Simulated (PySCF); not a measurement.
Lowest empty level (eV) of eight silicon and germanium compounds: PBE beside M06-2X, computed with PySCF for isolated molecules in the bases named; differences from unrounded values. The eight are the first of their class met in an unordered collection, after screening for sound electronic states; none was chosen by its value. Each molecule has one DFT geometry for both levels.

```csv
molecule,basis,M06-2X,PBE,difference
"Ge(H)3(OAc) (C2H6GeO2), SMILES CC(=O)[O][GeH3]",def2-TZVP,0.92,-0.90,-1.83
"CH₈O₂Si₃, SMILES C[Si@H]1O[SiH2][Si@@H]1O",def2-TZVP,-0.29,-1.89,-1.60
"Cl2H2SeSi, SMILES Cl[SiH](Cl)[SeH]",def2-TZVP,0.11,-1.56,-1.67
"Si(H)2(SeH)2 (H4Se2Si), SMILES [SiH2]([SeH])[SeH]",def2-TZVPD,-0.19,-1.61,-1.42
"C₂H₈FNSi₂, SMILES F[C@H]([SiH3])/N=C\[SiH3]",def2-TZVP,-0.36,-2.34,-1.98
"C4H10Si2, SMILES C(#C)[SiH2][SiH2]CC",def2-TZVP,0.57,-1.17,-1.74
"cyclobutylmethylsilane (C5H12Si), SMILES C1C(CC1)C[SiH3]",def2-TZVP,1.43,-0.03,-1.46
"CH₉BSi₂, SMILES CB([SiH3])[SiH3]",def2-TZVP,-1.33,-3.23,-1.90
```

PBE lies below M06-2X in 8 and above it in 0 of the eight; the mean signed difference is -1.70 and the largest -1.98 eV.
